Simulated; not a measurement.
The gradient vanishes at this geometry of SiFCl3 (point group C2v).

```xyz
5

Si     0.0752     0.0000     0.0000
F      1.7032     0.0000     0.0000
Cl     0.1214     2.0948     0.0000
Cl    -2.0214     0.0000     0.0000
Cl     0.1214    -2.0948     0.0000
```
Charge 0, spin multiplicity 1.

Problem. A frequency calculation with PBE/def2-TZVP, restricted follows. What does it show?

Solution. First-order saddle, 143i cm⁻¹. Harmonic wavenumbers (cm⁻¹): 143i, 255, 256, 319, 325, 382 (the lowest ones). The lowest imaginary mode moves mainly F2, Cl3, Cl5. Stepping along it and relaxing lowers the energy by 232.6 kJ/mol: the bonds are kept, in a shape that is tetrahedral (that point against this one: Cl–Si 2.03 against 2.10 Å; sorted bond angles differing by up to 72°), and the point group is then C3v (minimum).
